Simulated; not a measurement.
Bk31+, 66 electrons, occupied as [Kr] 4d10 4f14 5s2 5p4.

Calculated with a radial shooting solver on a logarithmic mesh with Libxc functionals: Dirac Kohn-Sham, BLYP, spin-unpolarised, spherical densities, finite nucleus; open shells fill j = l - 1/2 first; Fermi nuclear charge, rms radius 5.82 fm (estimated from 0.836 A^(1/3) + 0.57 fm).

Energy parts (hartree):
part                       energy
total                 -31781.7930
kinetic                40180.5854
electron-nucleus      -80909.9252
Hartree                 9441.3333
exchange-correlation    -493.7864

Orbitals (lengths in bohr, moments of r in powers of bohr; <r^-3> diverges for s and p1/2):
orbital  occ.  eigenvalue (hartree)      <r^2>  <r^-3>  small-component weight
1s1/2       2             -4874.122  0.0002249       -                1.44e-01
2s1/2       2             -956.3520   0.003280       -                3.44e-02
2p1/2       2             -926.3450   0.002228       -                3.46e-02
2p3/2       4             -742.6232   0.003385   42940                2.86e-02
3s1/2       2             -269.7859    0.02122       -                1.19e-02
3p1/2       2             -255.8457    0.01892       -                1.19e-02
3p3/2       4             -212.8049    0.02494   10940                1.01e-02
3d3/2       4             -190.7291    0.01856    1959                1.00e-02
3d5/2       6             -182.2534    0.02014    1459                9.59e-03
4s1/2       2             -94.06445    0.09617       -                4.48e-03
4p1/2       2             -87.61204    0.09493       -                4.38e-03
4p3/2       4             -75.88299     0.1200    3037                3.71e-03
4d3/2       4             -65.62504     0.1166   520.0                3.51e-03
4d5/2       6             -63.47974     0.1241   377.0                3.35e-03
4f5/2       6             -50.00912     0.1110   97.86                3.03e-03
4f7/2       8             -49.41012     0.1143   91.06                2.97e-03
5s1/2       2             -43.54281     0.3542       -                1.77e-03
5p1/2       2             -40.74774     0.3685       -                1.69e-03
5p3/2       2             -37.07699     0.4422   983.1                1.50e-03
5d3/2       0             -32.71631     0.4791   162.3                1.37e-03
5d5/2       0             -32.04806     0.5006   119.0                1.33e-03
6s1/2       0             -25.44223     0.9981       -                9.04e-04

The highest occupied level is 5p3/2 at -1008.9 eV. Summed over all electrons, <r^2> = 6.383 bohr^2, which gives a Langevin (diamagnetic) susceptibility term of -5.06 x 10^-6 cm^3/mol. For comparison, the ionisation energy in NIST's Atomic Spectra Database is 1040 eV (theoretical). In exact Kohn-Sham theory the highest level is minus the ionisation energy, but local and semilocal functionals leave it too shallow, through self-interaction and a potential that decays too fast; potentials with the right tail come closer. The density falls to 0.001 e/bohr^3 at r = 1.37 bohr. The electron density at the nucleus is 9.459e+06 e/bohr^3.

Beside tabulated values, note that spin-unpolarised runs miss the spin-polarisation part of the exchange energy of open shells.

Cost: the run behind this needed 0.12 s on one thread (processor not recorded).
